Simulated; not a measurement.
Po, configuration [Hg] 6p3 5f1 (not the ground configuration).

All-electron calculation, scalar-relativistic Kohn-Sham, SCAN, spin-polarised, spherical densities, finite nucleus; open shells are filled with parallel spins first (spin-orbit coupling, left out, can overturn this in heavy ions); meta-GGA in the generalised Kohn-Sham scheme; Fermi nuclear charge, rms radius 5.5628 fm. Program: a radial shooting solver on a logarithmic mesh with Libxc functionals.

Energy parts (hartree):
total: -22188.6132
kinetic: 25240.1679
electron-nucleus: -55493.7064
Hartree: 8469.1080
exchange-correlation: -404.1827

Orbitals (lengths in bohr, moments of r in powers of bohr; r(max) is where P^2 peaks):
| orbital | occ. | eigenvalue (hartree) | r(max) | <r^2> |
|---|---|---|---|---|
| 1s up | 1 | -3429.669 | 0.009479 | 0.0003356 |
| 1s down | 1 | -3429.667 | 0.009479 | 0.0003356 |
| 2s up | 1 | -620.3694 | 0.05521 | 0.005071 |
| 2s down | 1 | -620.3685 | 0.05521 | 0.005071 |
| 2p up | 3 | -529.2209 | 0.04622 | 0.004358 |
| 2p down | 3 | -529.2193 | 0.04622 | 0.004358 |
| 3s up | 1 | -151.2678 | 0.1556 | 0.03253 |
| 3s down | 1 | -151.2666 | 0.1556 | 0.03253 |
| 3p up | 3 | -125.1834 | 0.1563 | 0.03393 |
| 3p down | 3 | -125.1819 | 0.1563 | 0.03393 |
| 3d up | 5 | -99.29180 | 0.1277 | 0.02818 |
| 3d down | 5 | -99.29008 | 0.1277 | 0.02818 |
| 4s up | 1 | -35.63181 | 0.3496 | 0.1543 |
| 4s down | 1 | -35.63011 | 0.3496 | 0.1543 |
| 4p up | 3 | -27.04967 | 0.3694 | 0.1772 |
| 4p down | 3 | -27.04812 | 0.3694 | 0.1771 |
| 4d up | 5 | -17.31660 | 0.3748 | 0.1978 |
| 4d down | 5 | -17.31436 | 0.3748 | 0.1978 |
| 4f up | 7 | -6.67532 | 0.3351 | 0.2192 |
| 4f down | 7 | -6.67180 | 0.3351 | 0.2191 |
| 5s up | 1 | -6.67172 | 0.7533 | 0.7355 |
| 5s down | 1 | -6.67144 | 0.7533 | 0.7374 |
| 5p up | 3 | -4.23356 | 0.8399 | 0.9547 |
| 5p down | 3 | -4.23649 | 0.8410 | 0.9541 |
| 5d up | 5 | -1.49578 | 0.9929 | 1.602 |
| 5d down | 5 | -1.48527 | 0.9928 | 1.564 |
| 5f up | 1 | -0.01552 | 16.21 | 345.3 |
| 6s up | 1 | -0.90941 | 1.792 | 4.716 |
| 6s down | 1 | -0.82357 | 1.764 | 4.456 |
| 6p up | 3 | -0.46214 | 2.219 | 7.537 |

The highest occupied level is 5f up at -0.422 eV. Summed over all electrons, <r^2> = 407.2 bohr^2, which gives a Langevin (diamagnetic) susceptibility term of -322 x 10^-6 cm^3/mol. The spin density at the nucleus is -22.77 e/bohr^3 (1s -0.68, 2s 0.27, 3s 1.41, 4s 2.16, 5s 9.45, 6s -35.37). The electron density at the nucleus is 3.486e+06 e/bohr^3 (large components only). Spin moment in Bohr magnetons: 4. The density falls to 0.001 e/bohr^3 at r = 4.31 bohr.

Empty levels of this run are not shown, since the potential may be unsettled where no density lies.

Time and hardware: the run behind this took 0.5 s of wall time on one thread (processor not recorded).
